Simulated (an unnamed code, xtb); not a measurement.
PBE against PBE0 for CH9NSi2 (SMILES C[Si@H](N)[SiH3]), multiplicity 1. Each level is taken at its own relaxed geometries (xtb for GFN2-xTB; the unnamed code for the rest; where no basis is named, def2-TZVP; DFT functionals carry a dispersion term only where D3 is named).

The structure compared is the lowest at PBE0 among those that both levels reach and that pass the checks made (modes over 15 cm⁻¹, clear bonding, no singlet with degenerate open orbitals and, where defined, T1 under 0.022 for singlets or 0.03 for open shells and <S²> within 0.1 of the pure value). Its geometry at PBE0:

```xyz
13

C     -1.4077    -1.1574     0.0088
Si    -0.0603     0.0140     0.5662
N     -0.6960     1.6213     0.5687
Si     1.7925    -0.0014    -0.8746
H     -1.7540    -0.9084    -0.9964
H     -2.2641    -1.1093     0.6877
H     -1.0467    -2.1888     0.0066
H      0.4187    -0.4643     1.9050
H     -0.0693     2.4028     0.6775
H     -1.5688     1.8053     1.0400
H      1.3855     0.1977    -2.2937
H      2.7487     1.0858    -0.5172
H      2.5215    -1.2974    -0.7783
```
Charge 0, spin multiplicity 1.

```tsv
quantity	GFN2-xTB	PBE	PBE0	PBE − PBE0
NC([SiH3])[SiH3] (Cs) above C[Si@H](N)[SiH3] (C1) (kcal/mol)	16.8	35.2	35.5	-0.3
mean C–H bond (Å)	1.086	1.100	1.093	+0.007
mean C–Si bond (Å)	1.901	1.882	1.870	+0.011
mean N–H bond (Å)	1.007	1.018	1.008	+0.010
mean N–Si bond (Å)	1.730	1.745	1.728	+0.016
mean Si–H bond (Å)	1.472	1.502	1.493	+0.009
mean Si–Si bond (Å)	2.307	2.356	2.347	+0.009
highest mode (cm⁻¹)	3504	3554	3682	-127
harmonic zero-point energy (kcal/mol)	58.92	58.56	60.35	-1.79
```

Energy differences are electronic, without zero-point terms. The ab initio and DFT runs are restricted. Only some starts were tried; other isomers or loose complexes may lie lower. Modes are matched by rank, not by symmetry. 

PBE0 is itself an approximate functional, so these are differences between two approximations. Differences are taken before rounding.
Bonds are judged by distance (1.2 times the sum of covalent radii, 1.32 for bridging hydrogen, 1.5 where pieces are held stiffly; atoms across a flat four-ring of two O, N, S or halogen bridges, and doubly bridged s-block atoms, are not joined).
